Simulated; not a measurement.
`[OH][AlH][CH2]N[SiH3]` + H₂Se → `[OH][AlH][CH2][SeH]` + `N[SiH3]`  (substitution at a C–N bond)

Isolated molecules relaxed with PBE0-D4/def2-TZVP; ΔE leaves out vibrations. CCSD(T)/CBS adds triple-zeta CCSD(T) − MP2 to the extrapolated MP2 energy (def2 sets, frozen cores). This one scheme is used for every species. DFT in def2-TZVPP. B3LYP here is the variant with VWN-RPA as its local correlation; programs differ in this. For Se outer-core shells are correlated without core-valence functions, which leaves a few kJ/mol of doubt a bond. Scalar relativity is left out up to krypton. One conformer a species, not always the lowest. Close contacts that the SMILES don't draw, and that count in the energies: Se···Al 2.72 Å in `[OH][AlH][CH2][SeH]`.

```json
{"level": "PBE0-D4", "ΔE (kJ/mol)": "-55.4", "difference from CCSD(T)/CBS": "6.0"}
{"level": "B3LYP-D4", "ΔE (kJ/mol)": "-54.5", "difference from CCSD(T)/CBS": "6.9"}
{"level": "ωB97X-V", "ΔE (kJ/mol)": "-52.7", "difference from CCSD(T)/CBS": "8.7"}
{"level": "B2PLYP", "ΔE (kJ/mol)": "-61.7", "difference from CCSD(T)/CBS": "-0.3"}
{"level": "PBE", "ΔE (kJ/mol)": "-58.5", "difference from CCSD(T)/CBS": "2.9"}
{"level": "B3LYP", "ΔE (kJ/mol)": "-59.3", "difference from CCSD(T)/CBS": "2.1"}
{"level": "HF/def2-TZVPP", "ΔE (kJ/mol)": "-60.5", "difference from CCSD(T)/CBS": "0.9"}
{"level": "CCSD/def2-TZVPP", "ΔE (kJ/mol)": "-59.5", "difference from CCSD(T)/CBS": "1.9"}
{"level": "CCSD(T)/def2-TZVPP", "ΔE (kJ/mol)": "-60.4", "difference from CCSD(T)/CBS": "1.0"}
{"level": "SCS-MP2/def2-QZVPP", "ΔE (kJ/mol)": "-64.2", "difference from CCSD(T)/CBS": "-2.8"}
{"level": "CCSD(T)/CBS", "ΔE (kJ/mol)": "-61.4", "difference from CCSD(T)/CBS": "0"}
```

Largest T1 diagnostic among the species: 0.012.

The D4 term adds +4.7 kJ/mol with B3LYP and +3.0 kJ/mol with PBE0; it sums over pairs of atoms, weighted by their polarisabilities, and B3LYP, whose exchange is more repulsive, gets the larger term.

CCSD(T)/CBS has its own doubt, a few kJ/mol and more with outer-core shells, so smaller differences from it don't rank the levels.

Wall-clock times of runs on species here (3 to 13 atoms): PBE0-D4/def2-TZVPP single point (4 runs), 0.56 to 4.6 s each on 2 to 4 threads; B3LYP-D4/def2-TZVPP single point (4 runs), 0.81 to 7.5 s each on 2 to 4 threads; PBE0-D4/def2-TZVP relaxation (4 runs), 3.7 to 68 s each on 2 to 4 threads; PBE0-D4/def2-TZVP vibrational analysis (3 runs), 4.5 s to 2 min each on 2 to 4 threads; MP2/def2-QZVPP single point (2 runs), 26 to 38 s each on 4 threads; CCSD(T)/def2-TZVPP single point (4 runs), 1.4 s to 4.9 min each on 2 to 4 threads. They ran on various AMD EPYC and Arm Neoverse processors (where recorded). Some hosts were shared with other jobs. The program was a development build.
